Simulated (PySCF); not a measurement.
Telling isomers of C7H6N2 apart by NMR

All values are calculated (PySCF 2.14): GIAO PBE0/pcSseg-1 shieldings, GFN2-xTB geometry. Single conformer, isolated molecule, fast rotation and ring inversion assumed for equivalent nuclei, no relativistic terms.

Scale: TMS for ¹H (σref 31.72) and ¹³C (σref 186.93) (reference shieldings calculated alike). Where no couplings were computed, multiplicities follow the n + 1 count of equivalent neighbours, and m marks all less simple cases (inequivalent or close neighbours, rings, F or P nearby). Shifts are as computed. Against solution values, carbons near 30 ppm lie about +3 ppm off and those near 130 ppm about +5 ppm. Of 1211 compounds with measured shifts, 218 miss one by over three times the rms of a fit or turn the order of signals round; such compounds aren't used in these exercises.

(1) Tabulate the signals of `C=N[C@@H]1C=CC(C#N)=C1`, `C#C/C(C#N)=N\C1CC1`, `C#Cc1cnncc1C` and their relative energies.

(2) What is the quickest way to tell C=N[C@@H]1C=CC(C#N)=C1 from C#Cc1cnncc1C?

(3) What is the quickest way to tell C#C/C(C#N)=N\C1CC1 from C#Cc1cnncc1C?

(4) What is the quickest way to tell C=N[C@@H]1C=CC(C#N)=C1 from C#C/C(C#N)=N\C1CC1?

Results:

(1) 
| SMILES | carbon types | δC | δH | E rel. (kcal/mol) |
| --- | --- | --- | --- | --- |
| C=N[C@@H]1C=CC(C#N)=C1 | 2×C 4×CH 1×CH2 | 160.9, 157.3, 146.7, 143.6, 120.9, 120.4, 84.1 | 7.74 (d, 1H), 7.53 (d, 1H), 7.31 (d, 1H), 6.91 (m, 1H), 6.78 (m, 1H), 5.76 (m, 1H) | 0.0 |
| C#C/C(C#N)=N\C1CC1 | 3×C 2×CH 2×CH2 | 125.6, 120.4, 95.9, 78.1, 45.0, 20.2 | 3.76 (m, 1H), 3.21 (s, 1H), 1.54 (m, 2H), 1.49 (m, 2H) | 36.1 |
| C#Cc1cnncc1C | 3×C 3×CH 1×CH3 | 156.5, 155.9, 143.4, 124.5, 101.2, 83.6, 20.0 | 9.53 (s, 1H), 9.48 (s, 1H), 3.46 (s, 1H), 2.50 (s, 3H) | 10.7 |

Energies are electronic energies at PBE0/pcSseg-1 on these geometries, without zero-point or thermal terms, each for the one conformer computed, which needn't be the lowest.

(2) Both give the same number of carbon signals, but DEPT or the intensities differ. The first has a C=N carbon (CH2) at 157.3 ppm, the second a methyl carbon on an aromatic ring (CH3) at 20.0 ppm. Their most deshielded carbons lie at 160.9 and 156.5 ppm. In the proton spectra the most deshielded non-exchanging signals are 7.74 (d, 1H) and 9.53 (s, 1H).

(3) Count the carbon signals: 6 against 7. The first has a three-membered-ring carbon (CH2) at 20.2 ppm, the second an aromatic CH next to a ring nitrogen at 156.5 ppm. Their most deshielded carbons lie at 125.6 and 156.5 ppm. In the proton spectra the most deshielded non-exchanging signals are 3.76 (m, 1H) and 9.53 (s, 1H).

(4) Count the carbon signals: 7 against 6. The first has an alkene CH at 160.9 ppm, the second a three-membered-ring carbon (CH2) at 20.2 ppm. Their most deshielded carbons lie at 160.9 and 125.6 ppm. In the proton spectra the most deshielded non-exchanging signals are 7.74 (d, 1H) and 3.76 (m, 1H).

Time and hardware: 3 timed runs behind this (PBE0/pcSseg-1 NMR shielding; inputs of 15 atoms) needed 22 to 58 s of wall time each, on one thread of Arm Neoverse N1 (where recorded). Some hosts were shared with other jobs, which can slow a run.
